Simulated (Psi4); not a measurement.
H₃AlS₂, singlet, at a GFN2-xTB geometry (such geometries of metal compounds can be far from the true shape).

Input for Psi4:
```
memory 2 GB

molecule mol {
0 1
Al   -0.478742   -0.313917    0.287557
H    -1.621652   -1.063339    0.974047
S     1.542903   -0.611876    1.059245
H     1.080320   -1.447295    1.987968
S    -0.978387    0.982036   -1.398322
H    -2.267276    0.668992   -1.275020
}

set {
  basis cc-pvdz
  reference rhf
  freeze_core true
}

energy('mp4')
print_variables()
```

Problem. What does this run give for the MP2 correlation energy, total energy, nuclear repulsion energy, number of basis functions?

Solution. 
```
Quantity                            Result
-------------------------  ---------------
MP2 correlation energy          -0.3300 Eh
total energy               -1039.199325 Ha
nuclear repulsion energy       167.7999 Eh
number of basis functions               69
```

Problem. Roughly what does it cost on one core?

Solution. very roughly 50 core-seconds.
